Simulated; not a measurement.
Consider the substitution at a C–B bond: `BC[SiH2][SiH3]` + NH₃ → `NC[SiH2][SiH3]` + BH₃.

Calculated with an electronic-structure code (gas phase, PBE0-D4/def2-TZVP geometries, no zero-point term in ΔE). CCSD(T)/CBS adds triple-zeta CCSD(T) − MP2 to the extrapolated MP2 energy (def2 sets, frozen cores). This one scheme is used for every species. Functionals use def2-TZVPP. Each species was taken in one conformer, which may not be the lowest.

```json
{"species": "`BC[SiH2][SiH3]`", "revPBE energy (Eh)": "-647.22678"}
{"species": "NH₃", "revPBE energy (Eh)": "-56.56749"}
{"species": "`NC[SiH2][SiH3]`", "revPBE energy (Eh)": "-677.14506"}
{"species": "BH₃", "revPBE energy (Eh)": "-26.60238"}
```

(1) Work out ΔE.

Largest T1 diagnostic among the species: 0.012.

Answers

(1) ΔE = (-677.14506) + (-26.60238) − (-647.22678) − (-56.56749) = 0.04683 Eh = +29.4 kcal/mol. CCSD(T)/CBS gives +29.7 kcal/mol.

Leaving LDA and LC-ωPBE aside and taking each functional with its dispersion term where it has one, the values, not all of them listed here, spread over 3.6 kcal/mol, from ωB97X-V to B97M-V. LDA lies +1.8 kcal/mol from PBE without D4. The D4 term adds +0.7 kcal/mol with B3LYP and +0.4 kcal/mol with PBE0; it sums over pairs of atoms, weighted by their polarisabilities, and B3LYP, whose exchange is more repulsive, gets the larger term. At CCSD(T), def2-SVP lies −3.4 kcal/mol from the extrapolated value and def2-TZVPP −0.6 kcal/mol.

B3LYP here is the variant with VWN-RPA as its local correlation; programs differ in this.

Wall-clock times of runs on species here (4 to 13 atoms): PBE0-D4/def2-TZVPP single point (4 runs), 0.45 to 3.4 s each; LC-wPBE/def2-TZVPP single point (3 runs), 0.75 to 3 s each; PBE0-D4/def2-TZVP relaxation (4 runs), 2 to 30 s each; PBE0-D4/def2-TZVP vibrational analysis (4 runs), 3.5 s to 2.8 min each. They ran on 2 to 4 threads of AMD EPYC 7R13 or Arm Neoverse V2 (where recorded). Some hosts were shared, so the times are rough. The program was a development build.
